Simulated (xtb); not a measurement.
xtb input (GFN2-xTB):

```bash
xtb mol.xyz --gfn 2 --sp --chrg -1 --uhf 0
```
mol.xyz:
```
9

O      1.92942184    -0.63497324    -0.20880286
C      0.79482235    -0.15333009    -0.11186943
C      0.21347805     1.11090086    -0.30520902
C     -1.18137144     1.01333401    -0.02131707
C     -1.44001310    -0.27129806     0.33382333
O     -0.28308941    -1.01558947     0.29544990
H      0.76233405     1.98492577    -0.61649893
H     -1.91352368     1.80781110    -0.07428678
H     -2.34096493    -0.78587545     0.62504253
```

Output:

```
           -------------------------------------------------
          |                Calculation Setup                |
           -------------------------------------------------

           -------------------------------------------------
          |                 G F N 2 - x T B                 |
           -------------------------------------------------

        Reference                      10.1021/acs.jctc.8b01176
      * Hamiltonian:
        H0-scaling (s, p, d)           1.850000    2.230000    2.230000
        zeta-weighting                 0.500000
      * Dispersion:
        s8                             2.700000
        a1                             0.520000
        a2                             5.000000
        s9                             5.000000
      * Repulsion:
        kExp                           1.500000    1.000000
        rExp                           1.000000
      * Coulomb:
        alpha                          2.000000
        third order                    shell-resolved
        anisotropic                    true
        a3                             3.000000
        a5                             4.000000
        cn-shift                       1.200000
        cn-exp                         4.000000
        max-rad                        5.000000

          ...................................................
          :                      SETUP                      :
          :.................................................:
          :  # basis functions                  27          :
          :  # atomic orbitals                  27          :
          :  # shells                           15          :
          :  # electrons                        32          :
          :  max. iterations                   250          :
          :  Hamiltonian                  GFN2-xTB          :
          :  restarted?                      false          :
          :  GBSA solvation                  false          :
          :  PC potential                    false          :
          :  electronic temp.          300.0000000     K    :
          :  accuracy                    1.0000000          :
          :  -> integral cutoff          0.2500000E+02      :
          :  -> integral neglect         0.1000000E-07      :
          :  -> SCF convergence          0.1000000E-05 Eh   :
          :  -> wf. convergence          0.1000000E-03 e    :
          :  Broyden damping             0.4000000          :
          :  net charge                         -1          :
          :  unpaired electrons                  0          :
          ...................................................

 iter      E             dE          RMSdq      gap      omega  full diag
   1    -18.5717478 -0.185717E+02  0.526E+00    4.33       0.0  T
   2    -18.6156657 -0.439179E-01  0.264E+00    3.64       1.0  T
   3    -18.6145113  0.115435E-02  0.141E+00    3.90       1.0  T
   4    -18.6190825 -0.457116E-02  0.610E-01    3.73       1.0  T
   5    -18.6203659 -0.128343E-02  0.131E-01    3.75       1.0  T
   6    -18.6204193 -0.534156E-04  0.679E-02    3.76       1.0  T
   7    -18.6204209 -0.159213E-05  0.189E-02    3.76       1.8  T
   8    -18.6204223 -0.131283E-05  0.670E-03    3.76       5.0  T
   9    -18.6204224 -0.127233E-06  0.309E-03    3.76      10.8  T
  10    -18.6204224 -0.118569E-07  0.932E-04    3.76      35.8  T
  11    -18.6204224  0.107364E-08  0.830E-04    3.76      40.2  T

   *** convergence criteria satisfied after 11 iterations ***

         #    Occupation            Energy/Eh            Energy/eV
      -------------------------------------------------------------
         1        2.0000           -0.5077253             -13.8159
       ...           ...                  ...                  ...
        10        2.0000           -0.2745950              -7.4721
        11        2.0000           -0.2666848              -7.2569
        12        2.0000           -0.2656514              -7.2287
        13        2.0000           -0.2552428              -6.9455
        14        2.0000           -0.2142157              -5.8291
        15        2.0000           -0.1760500              -4.7906
        16        2.0000           -0.1281722              -3.4877 (HOMO)
        17                          0.0099843               0.2717 (LUMO)
        18                          0.0673105               1.8316
        19                          0.2459474               6.6926
        20                          0.2923054               7.9540
        21                          0.3221580               8.7664
       ...                                ...                  ...
        27                          0.9276100              25.2416
      -------------------------------------------------------------
                  HL-Gap            0.1381565 Eh            3.7594 eV
             Fermi-level           -0.0590939 Eh           -1.6080 eV

 SCC (total)                   0 d,  0 h,  0 min,  0.008 sec
 SCC setup                      ...        0 min,  0.000 sec (  1.005%)
 Dispersion                     ...        0 min,  0.000 sec (  0.624%)
 classical contributions        ...        0 min,  0.000 sec (  0.106%)
 integral evaluation            ...        0 min,  0.001 sec (  6.699%)
 iterations                     ...        0 min,  0.002 sec ( 28.406%)
 molecular gradient             ...        0 min,  0.005 sec ( 62.341%)
 printout                       ...        0 min,  0.000 sec (  0.731%)

         :::::::::::::::::::::::::::::::::::::::::::::::::::::
         ::                     SUMMARY                     ::
         :::::::::::::::::::::::::::::::::::::::::::::::::::::
         :: total energy             -18.422592274434 Eh    ::
         :: gradient norm              0.032257743287 Eh/a0 ::
         :: HOMO-LUMO gap              3.759429032453 eV    ::
         ::.................................................::
         :: SCC energy               -18.620420789968 Eh    ::
         :: -> isotropic ES            0.171044284432 Eh    ::
         :: -> anisotropic ES          0.005608720557 Eh    ::
         :: -> anisotropic XC          0.001077685195 Eh    ::
         :: -> dispersion             -0.006217408753 Eh    ::
         :: repulsion energy           0.197828515534 Eh    ::
         :: add. restraining           0.000000000000 Eh    ::
         :: total charge              -1.000000000000 e     ::
         :::::::::::::::::::::::::::::::::::::::::::::::::::::

           -------------------------------------------------
          |                Property Printout                |
           -------------------------------------------------

    * Orbital Energies and Occupations

         #    Occupation            Energy/Eh            Energy/eV
      -------------------------------------------------------------
         1        2.0000           -0.5077253             -13.8159
       ...           ...                  ...                  ...
         4        2.0000           -0.4207537             -11.4493
         5        2.0000           -0.3815794             -10.3833
         6        2.0000           -0.3655390              -9.9468
         7        2.0000           -0.3439497              -9.3593
         8        2.0000           -0.3368974              -9.1674
         9        2.0000           -0.3050800              -8.3016
        10        2.0000           -0.2745950              -7.4721
        11        2.0000           -0.2666848              -7.2569
        12        2.0000           -0.2656514              -7.2287
        13        2.0000           -0.2552428              -6.9455
        14        2.0000           -0.2142157              -5.8291
        15        2.0000           -0.1760500              -4.7906
        16        2.0000           -0.1281722              -3.4877 (HOMO)
        17                          0.0099843               0.2717 (LUMO)
        18                          0.0673105               1.8316
        19                          0.2459474               6.6926
        20                          0.2923054               7.9540
        21                          0.3221580               8.7664
        22                          0.3609985               9.8233
        23                          0.4459512              12.1350
        24                          0.5203549              14.1596
        25                          0.6149899              16.7347
        26                          0.7713099              20.9884
        27                          0.9276100              25.2416
      -------------------------------------------------------------
                  HL-Gap            0.1381565 Eh            3.7594 eV
             Fermi-level           -0.0590939 Eh           -1.6080 eV

     #   Z          covCN         q      C6AA      α(0)
     1   8 O        0.856    -0.593    25.951     6.830
     2   6 C        2.805     0.283    22.205     7.720
     3   6 C        2.984    -0.164    32.259     9.317
     4   6 C        2.951    -0.080    30.005     8.984
     5   6 C        2.918     0.023    27.493     8.598
     6   8 O        1.714    -0.344    19.769     6.003
     7   1 H        0.926    -0.042     3.895     3.086
     8   1 H        0.925    -0.046     3.991     3.124
     9   1 H        0.926    -0.037     3.797     3.047

 Mol. C6AA /au·bohr⁶  :       1329.235985
 Mol. C8AA /au·bohr⁸  :      31140.599630
 Mol. α(0) /au        :         56.709960

Wiberg/Mayer (AO) data.
largest (>0.10) Wiberg bond orders for each atom

 ---------------------------------------------------------------------------
     #   Z sym  total        # sym  WBO       # sym  WBO       # sym  WBO
 ---------------------------------------------------------------------------
     1   8 O    1.837 --     2 C    1.490     3 C    0.160     6 O    0.120
     2   6 C    3.911 --     1 O    1.490     3 C    1.360     6 O    0.949
     3   6 C    3.907 --     2 C    1.360     4 C    1.288     7 H    0.975
                             1 O    0.160
     4   6 C    3.971 --     5 C    1.604     3 C    1.288     8 H    0.972
     5   6 C    3.876 --     4 C    1.604     6 O    1.063     9 H    0.967
     6   8 O    2.260 --     5 C    1.063     2 C    0.949     1 O    0.120
     7   1 H    0.998 --     3 C    0.975
     8   1 H    0.998 --     4 C    0.972
     9   1 H    0.999 --     5 C    0.967
 ---------------------------------------------------------------------------

Topologies differ in total number of bonds
Writing topology from bond orders to xtbtopo.mol

molecular dipole:
                 x           y           z       tot (Debye)
 q only:       -1.231       0.521       0.106
   full:       -1.565       0.655       0.136       4.325
molecular quadrupole (traceless):
                xx          xy          yy          xz          yz          zz
 q only:       -6.691       3.673       0.367       1.650       0.859       6.324
  q+dip:       -7.745       4.792       1.971       1.435       0.082       5.774
   full:       -7.643       4.721       1.178       1.585       0.479       6.465

           -------------------------------------------------
          | TOTAL ENERGY              -18.422592274434 Eh   |
          | GRADIENT NORM               0.032257743287 Eh/α |
          | HOMO-LUMO GAP               3.759429032453 eV   |
           -------------------------------------------------

------------------------------------------------------------------------
------------------------------------------------------------------------
 total:
 SCF:
Note: The following floating-point exceptions are signalling: IEEE_UNDERFLOW_FLAG IEEE_DENORMAL
normal termination of xtb
```
